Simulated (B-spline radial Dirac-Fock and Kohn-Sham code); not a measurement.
# Ds⁴¹⁺: scattering cross sections and density moments

System: darmstadtium as Ds⁴¹⁺, configuration [Xe] 4f14 5d1 (predicted ground configuration).

Input of the calculation (task.json; shells as n, l, electrons):

```json
{"items": [{
  "Z": 110,
  "q": 41,
  "cfg": [[1, 0, 2], [2, 0, 2], [2, 1, 6], [3, 0, 2], [3, 1, 6], [3, 2, 10], [4, 0, 2], [4, 1, 6], [4, 2, 10], [4, 3, 14], [5, 0, 2], [5, 1, 6], [5, 2, 1]],
  "A": 282,
  "rrms": 6.0522,
  "do": ["scatter"],
  "s": [0.0, 0.05, 0.1, 0.15, 0.2, 0.25, 0.3, 0.35, 0.4, 0.45, 0.5, 0.6, 0.7, 0.8, 0.9, 1.0, 1.1, 1.2, 1.4, 1.6, 1.8, 2.0, 2.5, 3.0, 3.5, 4.0, 5.0, 6.0],
  "pz": [0, 0.1, 0.2, 0.3, 0.4, 0.5, 0.6, 0.8, 1.0, 1.2, 1.4, 1.6, 1.8, 2.0, 2.5, 3.0, 4.0, 5.0, 7.0, 10.0, 15.0, 20.0, 30.0, 40.0, 60.0, 100.0],
  "hv_scatter": [1000, 2000, 8047.8, 17479.3, 30000, 50000, 200000, 500000]
}]}
```

Run with: `python xray_run.py task.json out`

Level of theory: Dirac-Fock orbitals of the configuration average with a finite nucleus; a B-spline atomic structure program.

- Sum of ⟨r⟩: 14.98 bohr
- Sum of ⟨r²⟩: 5.096 bohr²
- Sum of ⟨1/r⟩: 1069.8 per bohr
- Langevin diamagnetic susceptibility: -4.04 × 10⁻⁶ cm³/mol
- Lamb shielding (α²/3)Σ⟨1/r⟩: 18990 ppm

Coherent scattering is the Thomson cross section weighted by f₀², without anomalous dispersion; incoherent scattering is Klein-Nishina weighted by S. The Lamb formula is the non-relativistic shielding expression. Electron correlation is left out. A dash stands where the photon energy is too low for the impulse approximation behind that column.

| hν (keV) | coherent (b) | incoherent (b) | incoherent per electron (b) |
| --- | --- | --- | --- |
| 1 | 3156 | – | – |
| 2 | 3123 | – | – |
| 8.0478 | 2579 | 3.299 | 0.0478 |
| 17.4793 | 1567 | 9.051 | 0.131 |
| 30 | 860.6 | 14.46 | 0.210 |
| 50 | 434.7 | 19.70 | 0.285 |
| 200 | 47.32 | 23.81 | 0.345 |
| 500 | 9.213 | 18.83 | 0.273 |

Incoherent scattering overtakes coherent scattering between 200 and 500 keV.
